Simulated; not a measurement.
`[CH3][Ta]([F])([F])=[S]`. The species carries charge 0 and has multiplicity 1. Ta takes the def2 core potential. The structure was optimised at the PBE0-D4/def2-TZVP level.

```xyz
8

C    -0.396   -0.799   -0.680
Ta    0.448    0.678    0.599
F     1.171   -0.228    2.058
F     1.645    1.662   -0.437
S    -1.235    1.880    1.190
H     0.397   -1.468   -1.036
H    -1.148   -1.390   -0.150
H    -0.883   -0.335   -1.543
```

Task: What is the dipole moment at B3LYP/def2-TZVPP? (Best estimate.)

Result: the program gave: 2.54 D, with components (0.82, -1.99, -1.35) D in this frame, pointing from negative to positive charge.

Task: And with PBE, r2SCAN, ωB97M-V? (An estimate is asked.)

Result: the program gave: PBE 2.50 D, r2SCAN 2.67 D, ωB97M-V 2.64 D.

Task: Give the Mulliken charges with B3LYP, ωB97M-V, r2SCAN in def2-TZVPP. (Best estimate.)

Result: Computed: 
```tsv
atom	B3LYP	ωB97M-V	r2SCAN
C1	-0.44	-0.52	-0.39
Ta2	0.95	0.91	0.97
F3	-0.30	-0.29	-0.30
F4	-0.30	-0.29	-0.30
S5	-0.27	-0.23	-0.29
H6	0.11	0.13	0.09
H7	0.13	0.15	0.11
H8	0.13	0.15	0.11
```

B3LYP here is the variant with VWN-RPA as its local correlation; programs differ in this.

Wall times of runs on this molecule (8 atoms): PBE0-D4/def2-TZVPP single point, 2.7 s; B97M-V/def2-TZVPP single point, 9 s; wB97M-V/def2-TZVPP single point, 12 s; PBE0-D4/def2-TZVP relaxation, 19 s; PBE0-D4/def2-TZVP vibrational analysis, 97 s. They ran on 4 threads of Arm Neoverse V2. The hosts were shared with other jobs. The program was a development build.
